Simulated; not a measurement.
Born–Oppenheimer molecular dynamics of C₃H₁₁ClSi (16 atoms, charge 0, multiplicity 1). It starts from a rough guess of a transition structure, not a stationary point.

Theory: UKS B3LYP-D4/STO-3G.

- ensemble: NVE (velocity Verlet)
- time step: 0.5 fs
- steps asked: 150
- starting velocities drawn for: 100 K
- seed: 890011

Frames 2.5 fs apart, positions in Å, forces in eV/Å.

Velocities at 25.0 fs (Å/ps):

```
Si -0.02 -2.38 -4.97
Cl -0.50 0.97 5.70
C -0.55 -1.48 5.27
C -5.30 -2.11 -3.75
H -13.03 -8.18 -12.39
H -4.88 -3.38 -9.66
C 7.68 5.19 -4.55
H -6.19 4.60 4.18
H -13.44 -12.66 3.77
H 6.67 10.55 6.99
H 10.37 3.60 -7.42
H 6.78 -7.19 -6.58
H -4.06 -6.75 -7.41
H 1.96 5.90 14.29
H 1.29 16.01 -4.35
H 10.74 10.44 -7.27
```

```xyz
16
Properties=species:S:1:pos:R:3:forces:R:3 time_fs=25.0 energy_less_start_eV=-0.163 T=191
Si 0.405 -0.245 -0.560 0.92 0.30 -0.59
Cl 1.620 1.899 -1.212 0.04 -0.03 -0.23
C -0.276 -1.671 0.416 -0.72 -1.37 -0.33
C -1.096 0.319 -1.483 -0.73 0.57 -0.96
H 1.523 -0.828 -1.291 -0.20 -0.10 0.16
H 1.149 1.480 0.313 -0.20 -0.27 0.07
C 0.661 0.972 1.343 -0.04 0.37 1.31
H 0.442 -2.279 0.979 0.04 0.25 0.18
H -0.665 -2.354 -0.396 0.31 0.55 0.71
H -1.150 -1.436 1.048 0.39 0.04 -0.03
H -1.998 0.219 -0.866 0.02 -0.14 0.10
H -0.990 1.401 -1.709 -0.17 -0.64 -0.41
H -1.271 -0.290 -2.416 0.37 0.81 0.80
H 0.967 1.927 1.877 -0.51 -0.58 -0.34
H 1.222 0.210 1.916 -0.27 0.02 -0.41
H -0.437 0.874 1.519 0.75 0.22 -0.04
16
Properties=species:S:1:pos:R:3:forces:R:3 time_fs=27.5 energy_less_start_eV=-0.217 T=220
Si 0.406 -0.251 -0.573 0.36 0.16 -0.68
Cl 1.619 1.901 -1.198 0.09 -0.13 -0.71
C -0.280 -1.677 0.427 -0.54 -0.63 -0.65
C -1.110 0.315 -1.495 0.54 0.22 -0.64
H 1.487 -0.852 -1.318 0.09 -0.17 -0.02
H 1.132 1.465 0.297 -0.12 -0.16 0.62
C 0.680 0.987 1.335 -0.03 1.07 0.99
H 0.433 -2.264 0.998 0.40 -0.07 0.36
H -0.688 -2.366 -0.362 0.29 0.48 0.59
H -1.125 -1.408 1.066 0.00 0.07 0.16
H -1.983 0.223 -0.875 -0.78 -0.16 0.54
H -0.979 1.370 -1.739 -0.21 0.15 -0.45
H -1.272 -0.283 -2.411 0.16 0.32 0.24
H 0.958 1.923 1.899 -0.25 -0.31 -0.48
H 1.223 0.242 1.897 0.25 -0.80 0.05
H -0.395 0.904 1.501 -0.25 -0.06 0.07
16
Properties=species:S:1:pos:R:3:forces:R:3 time_fs=30.0 energy_less_start_eV=-0.234 T=230
Si 0.407 -0.256 -0.588 0.03 0.09 -1.14
Cl 1.618 1.903 -1.186 0.05 -0.43 -1.06
C -0.285 -1.687 0.436 0.79 0.80 0.99
C -1.122 0.312 -1.509 0.25 0.53 1.36
H 1.456 -0.885 -1.347 0.22 -0.18 -0.14
H 1.108 1.440 0.315 0.04 -0.03 0.69
C 0.699 1.006 1.332 -0.12 -0.19 1.23
H 0.443 -2.251 1.035 0.05 0.12 -0.07
H -0.697 -2.355 -0.300 -0.37 -0.68 -0.69
H -1.099 -1.376 1.093 -0.17 0.04 0.16
H -2.005 0.219 -0.858 0.08 0.05 -0.25
H -0.980 1.346 -1.793 -0.23 0.61 -0.23
H -1.263 -0.262 -2.397 -0.22 -0.81 -1.05
H 0.935 1.906 1.897 0.32 0.79 0.31
H 1.234 0.232 1.878 0.11 -0.43 -0.14
H -0.365 0.931 1.486 -0.82 -0.30 0.02
16
Properties=species:S:1:pos:R:3:forces:R:3 time_fs=32.5 energy_less_start_eV=-0.293 T=262
Si 0.409 -0.261 -0.605 0.11 -0.05 -1.92
Cl 1.617 1.904 -1.175 -0.06 -0.86 -1.24
C -0.287 -1.693 0.450 0.82 1.14 1.26
C -1.133 0.312 -1.518 -0.03 0.47 0.20
H 1.437 -0.929 -1.383 0.01 -0.02 -0.06
H 1.087 1.415 0.370 0.41 0.31 -0.22
C 0.716 1.025 1.336 -1.26 -0.86 3.23
H 0.457 -2.231 1.069 -0.19 0.14 -0.37
H -0.722 -2.377 -0.270 -0.19 -0.45 -0.40
H -1.081 -1.343 1.128 0.01 -0.15 -0.14
H -2.025 0.217 -0.854 0.50 0.16 -0.66
H -0.996 1.352 -1.860 -0.31 -0.15 0.29
H -1.265 -0.280 -2.431 -0.18 -0.31 0.07
H 0.928 1.928 1.911 0.37 0.44 0.54
H 1.252 0.200 1.850 -0.24 0.44 -0.41
H -0.376 0.941 1.471 0.24 -0.25 -0.19
16
Properties=species:S:1:pos:R:3:forces:R:3 time_fs=35.0 energy_less_start_eV=-0.333 T=284
Si 0.411 -0.267 -0.626 0.12 -0.17 -2.28
Cl 1.616 1.904 -1.166 -0.12 -1.17 -1.35
C -0.286 -1.694 0.469 -0.12 0.68 -0.22
C -1.143 0.314 -1.527 0.58 -0.08 -1.76
H 1.417 -0.974 -1.422 -0.20 0.19 0.06
H 1.091 1.407 0.414 0.53 0.51 -0.70
C 0.728 1.040 1.355 -1.67 0.39 4.05
H 0.462 -2.205 1.083 0.15 -0.20 -0.12
H -0.757 -2.422 -0.259 0.58 0.74 0.78
H -1.064 -1.317 1.155 0.00 -0.22 -0.22
H -2.021 0.224 -0.885 -0.25 0.06 -0.03
H -1.028 1.352 -1.911 -0.20 -0.46 0.52
H -1.278 -0.315 -2.462 -0.02 0.45 1.23
H 0.942 1.970 1.953 0.03 -0.90 0.03
H 1.257 0.188 1.802 -0.03 0.28 0.09
H -0.376 0.937 1.447 0.63 -0.10 -0.08
16
Properties=species:S:1:pos:R:3:forces:R:3 time_fs=37.5 energy_less_start_eV=-0.548 T=402
Si 0.413 -0.272 -0.652 -0.20 -0.08 -1.99
Cl 1.615 1.902 -1.159 -0.12 -1.34 -1.50
C -0.284 -1.691 0.488 0.26 1.04 -0.52
C -1.151 0.316 -1.543 0.73 -0.48 -0.86
H 1.387 -1.008 -1.458 -0.14 0.24 0.00
H 1.121 1.426 0.426 -0.13 0.06 0.75
C 0.732 1.057 1.394 -0.26 1.19 1.67
H 0.475 -2.189 1.090 0.25 -0.25 0.02
H -0.761 -2.428 -0.210 0.45 0.57 0.46
H -1.047 -1.304 1.171 -0.19 -0.07 0.01
H -2.030 0.235 -0.918 -0.47 -0.03 0.40
H -1.072 1.330 -1.934 0.09 0.31 0.15
H -1.293 -0.330 -2.429 -0.08 0.00 0.28
H 0.959 1.967 2.001 -0.10 -0.82 0.23
H 1.262 0.190 1.760 0.27 -0.28 0.67
H -0.346 0.927 1.419 -0.35 -0.05 0.22
16
Properties=species:S:1:pos:R:3:forces:R:3 time_fs=40.0 energy_less_start_eV=-0.721 T=499
Si 0.414 -0.278 -0.682 -0.56 0.23 -1.57
Cl 1.613 1.898 -1.155 -0.26 -1.66 -1.39
C -0.281 -1.682 0.505 1.58 1.98 0.57
C -1.155 0.315 -1.562 -0.16 -0.10 1.24
H 1.350 -1.028 -1.495 0.08 0.09 -0.22
H 1.145 1.451 0.478 -0.43 -0.07 1.18
C 0.735 1.079 1.441 0.61 -0.38 0.26
H 0.501 -2.185 1.097 -0.13 0.12 -0.14
H -0.742 -2.407 -0.139 -0.39 -0.68 -0.86
H -1.041 -1.295 1.187 -0.12 0.04 0.14
H -2.060 0.244 -0.932 0.44 -0.01 0.06
H -1.110 1.324 -1.948 0.29 0.56 -0.18
H -1.314 -0.348 -2.384 -0.23 -0.79 -1.19
H 0.971 1.921 2.067 -0.06 0.42 1.20
H 1.278 0.181 1.754 -0.11 0.16 0.53
H -0.333 0.913 1.403 -0.55 0.10 0.36
16
Properties=species:S:1:pos:R:3:forces:R:3 time_fs=42.5 energy_less_start_eV=-1.056 T=683
Si 0.415 -0.283 -0.716 -0.62 0.52 -1.24
Cl 1.611 1.891 -1.153 -0.51 -2.07 -0.89
C -0.271 -1.664 0.523 1.15 1.41 0.00
C -1.160 0.314 -1.578 -0.71 -0.29 0.10
H 1.316 -1.044 -1.545 0.18 -0.03 -0.31
H 1.149 1.475 0.589 0.26 0.61 -0.57
C 0.739 1.099 1.492 -0.26 -1.05 2.21
H 0.521 -2.176 1.097 -0.14 0.25 -0.02
H -0.741 -2.417 -0.110 -0.14 -0.18 -0.53
H -1.041 -1.284 1.210 0.18 0.04 0.00
H -2.068 0.253 -0.940 0.63 -0.02 0.05
H -1.132 1.346 -1.970 0.33 -0.41 -0.06
H -1.346 -0.401 -2.396 0.02 0.31 -0.22
H 0.977 1.891 2.198 -0.41 0.07 0.80
H 1.290 0.181 1.779 -0.39 0.44 0.23
H -0.346 0.906 1.409 0.44 0.38 0.44
16
Properties=species:S:1:pos:R:3:forces:R:3 time_fs=45.0 energy_less_start_eV=-1.356 T=849
Si 0.414 -0.287 -0.752 -0.39 0.61 -0.99
Cl 1.608 1.880 -1.153 -0.68 -2.30 -0.51
C -0.255 -1.640 0.542 0.06 0.28 -1.45
C -1.169 0.311 -1.592 -0.27 -0.82 -1.27
H 1.292 -1.059 -1.611 0.03 0.07 -0.11
H 1.165 1.534 0.674 0.35 0.71 -0.61
C 0.743 1.115 1.552 -0.24 0.46 3.27
H 0.534 -2.153 1.097 0.21 0.11 0.25
H -0.745 -2.434 -0.109 0.57 1.03 0.48
H -1.031 -1.271 1.233 0.30 0.10 -0.10
H -2.044 0.260 -0.943 -0.06 -0.04 0.46
H -1.134 1.346 -1.996 0.27 -0.70 0.00
H -1.378 -0.438 -2.422 0.21 1.17 0.67
H 0.959 1.863 2.370 -0.70 -0.83 -0.61
H 1.281 0.202 1.819 -0.07 -0.20 0.14
H -0.339 0.920 1.440 0.41 0.34 0.38
16
Properties=species:S:1:pos:R:3:forces:R:3 time_fs=47.5 energy_less_start_eV=-1.776 T=1081
Si 0.413 -0.290 -0.790 -0.09 0.65 -0.78
Cl 1.604 1.866 -1.154 -0.81 -2.44 -0.25
C -0.238 -1.613 0.553 0.59 0.46 -1.39
C -1.178 0.304 -1.612 0.15 -0.78 -0.10
H 1.269 -1.071 -1.684 -0.14 0.19 0.15
H 1.197 1.628 0.735 -0.47 -0.30 1.28
C 0.747 1.133 1.629 0.99 1.49 1.32
H 0.557 -2.123 1.109 0.15 0.18 0.13
H -0.721 -2.397 -0.086 0.29 0.58 0.22
H -1.004 -1.250 1.251 0.16 0.27 -0.05
H -2.019 0.265 -0.921 -0.18 0.05 0.30
H -1.121 1.312 -2.023 0.16 0.17 -0.18
H -1.399 -0.414 -2.417 -0.09 0.24 -0.13
H 0.903 1.792 2.514 -0.36 -0.26 -0.54
H 1.267 0.212 1.867 0.16 -0.53 -0.05
H -0.312 0.953 1.493 -0.52 0.04 0.06
16
Properties=species:S:1:pos:R:3:forces:R:3 time_fs=50.0 energy_less_start_eV=-2.056 T=1236
Si 0.411 -0.291 -0.830 0.12 0.84 -0.45
Cl 1.599 1.847 -1.155 -0.97 -2.59 0.16
C -0.218 -1.584 0.559 1.80 1.60 -0.29
C -1.187 0.294 -1.632 0.16 0.07 1.50
H 1.240 -1.071 -1.749 -0.10 0.13 0.22
H 1.206 1.710 0.859 -0.26 -0.33 0.96
C 0.754 1.158 1.712 0.33 -0.21 0.42
H 0.589 -2.082 1.127 -0.10 0.31 -0.18
H -0.682 -2.333 -0.054 -0.57 -0.88 -0.75
H -0.968 -1.214 1.266 0.04 0.36 -0.08
H -2.003 0.273 -0.885 0.22 0.16 -0.41
H -1.098 1.284 -2.060 0.02 0.56 -0.08
H -1.427 -0.378 -2.421 -0.53 -0.97 -1.10
H 0.826 1.709 2.633 0.20 0.79 0.67
H 1.260 0.198 1.911 -0.10 0.24 -0.36
H -0.310 0.990 1.550 -0.24 -0.08 -0.22
16
Properties=species:S:1:pos:R:3:forces:R:3 time_fs=52.5 energy_less_start_eV=-2.358 T=1403
Si 0.409 -0.291 -0.871 0.22 1.09 0.00
Cl 1.592 1.824 -1.156 -1.10 -2.67 0.48
C -0.190 -1.547 0.561 1.16 1.27 -0.92
C -1.195 0.284 -1.646 0.03 0.05 -0.40
H 1.205 -1.065 -1.801 0.12 -0.08 0.07
H 1.204 1.779 1.034 0.66 0.66 -0.65
C 0.762 1.181 1.798 -1.66 -1.25 2.18
H 0.616 -2.024 1.137 0.10 0.09 -0.16
H -0.671 -2.309 -0.057 -0.20 -0.37 -0.09
H -0.928 -1.157 1.275 0.05 0.27 -0.26
H -1.978 0.290 -0.869 -0.05 0.17 -0.46
H -1.074 1.284 -2.099 -0.20 -0.18 0.38
H -1.482 -0.387 -2.477 -0.12 -0.01 0.39
H 0.759 1.664 2.780 0.44 0.37 0.02
H 1.250 0.195 1.936 -0.06 0.57 -0.32
H -0.319 1.022 1.596 0.62 0.02 -0.25
```

Of the whole run (75 fs, mean temperature of the second half 1517 K): The conserved energy stayed within 0.063 meV per atom of its start (net change 0.024 meV per atom), so the integration is sound. The system heated up, since it started high on the potential surface and ran downhill. A run of 0.075 ps of so small a system gives no equilibrium averages. The orbitals stay closed-shell, which can raise the energy where a bond breaks towards radicals; this wasn't checked here. Limits of this set-up: minimal basis.

The run took 11 min on 1 thread of Arm Neoverse V2 (shared host), peak memory 0.17 GiB.
